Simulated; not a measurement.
C3H8OSi (`OC1([SiH3])CC1`) at its PBE0-D4/def2-TZVP geometry, where that method's forces vanish. Total charge 0; spin multiplicity 1.

| atom | x (Å) | y (Å) | z (Å) |
| --- | --- | --- | --- |
| O1 | 1.2465 | 1.2673 | -0.2298 |
| C2 | 0.2391 | 0.2941 | -0.0761 |
| Si3 | 0.2108 | -0.5529 | 1.5907 |
| C4 | -1.0445 | 0.6540 | -0.7567 |
| C5 | -0.1921 | -0.4356 | -1.3234 |
| H6 | 2.0904 | 0.8123 | -0.3046 |
| H7 | -0.8547 | -1.5923 | 1.5970 |
| H8 | -0.0447 | 0.4248 | 2.6801 |
| H9 | 1.5271 | -1.2061 | 1.8379 |
| H10 | -1.0378 | 1.6067 | -1.2714 |
| H11 | -1.9829 | 0.3958 | -0.2809 |
| H12 | 0.3706 | -0.2053 | -2.2201 |
| H13 | -0.5280 | -1.4627 | -1.2427 |

For each bond, give half the difference of the two atoms' forces along it (eV/Å; positive pushes the atoms apart) under PBE-D4, r2SCAN-D4, B3LYP-D4, ωB97M-V in def2-TZVPP. (Best estimate.)

The calculation gave: 
```json
{"bond": "O1–C2", "length (Å)": "1.409", "PBE-D4": "0.29", "r2SCAN-D4": "0.31", "B3LYP-D4": "0.30", "ωB97M-V": "0.27"}
{"bond": "O1–H6", "length (Å)": "0.962", "PBE-D4": "0.39", "r2SCAN-D4": "0.01", "B3LYP-D4": "-0.06", "ωB97M-V": "-0.11"}
{"bond": "C2–Si3", "length (Å)": "1.870", "PBE-D4": "-0.12", "r2SCAN-D4": "-0.13", "B3LYP-D4": "-0.05", "ωB97M-V": "-0.08"}
{"bond": "C2–C4", "length (Å)": "1.497", "PBE-D4": "0.19", "r2SCAN-D4": "0.14", "B3LYP-D4": "0.14", "ωB97M-V": "0.13"}
{"bond": "C2–C5", "length (Å)": "1.508", "PBE-D4": "0.18", "r2SCAN-D4": "0.15", "B3LYP-D4": "0.16", "ωB97M-V": "0.13"}
{"bond": "Si3–H7", "length (Å)": "1.489", "PBE-D4": "0.07", "r2SCAN-D4": "-0.02", "B3LYP-D4": "-0.07", "ωB97M-V": "-0.10"}
{"bond": "Si3–H8", "length (Å)": "1.486", "PBE-D4": "0.07", "r2SCAN-D4": "-0.02", "B3LYP-D4": "-0.08", "ωB97M-V": "-0.11"}
{"bond": "Si3–H9", "length (Å)": "1.490", "PBE-D4": "0.07", "r2SCAN-D4": "-0.02", "B3LYP-D4": "-0.08", "ωB97M-V": "-0.10"}
{"bond": "C4–C5", "length (Å)": "1.495", "PBE-D4": "0.23", "r2SCAN-D4": "0.23", "B3LYP-D4": "0.30", "ωB97M-V": "0.27"}
{"bond": "C4–H10", "length (Å)": "1.083", "PBE-D4": "0.05", "r2SCAN-D4": "-0.08", "B3LYP-D4": "-0.13", "ωB97M-V": "-0.12"}
{"bond": "C4–H11", "length (Å)": "1.083", "PBE-D4": "0.03", "r2SCAN-D4": "-0.07", "B3LYP-D4": "-0.12", "ωB97M-V": "-0.12"}
{"bond": "C5–H12", "length (Å)": "1.083", "PBE-D4": "0.06", "r2SCAN-D4": "-0.08", "B3LYP-D4": "-0.13", "ωB97M-V": "-0.12"}
{"bond": "C5–H13", "length (Å)": "1.084", "PBE-D4": "0.01", "r2SCAN-D4": "-0.08", "B3LYP-D4": "-0.12", "ωB97M-V": "-0.11"}
```

B3LYP here is the variant with VWN-RPA as its local correlation; programs differ in this.

Program: an electronic-structure code.

Wall-clock times of runs on this molecule (13 atoms): PBE-D4/def2-TZVPP single point, 1.8 s; PBE0-D4/def2-TZVPP single point, 2.2 s; r2SCAN-D4/def2-TZVPP single point, 3.1 s; B3LYP-D4/def2-TZVPP single point, 3.7 s; wB97M-V/def2-TZVPP single point, 7.5 s; PBE0-D4/def2-TZVP relaxation, 18 s. They ran on 4 threads of Intel Xeon Platinum 8488C. The hosts were shared with other jobs. The program was a development build.
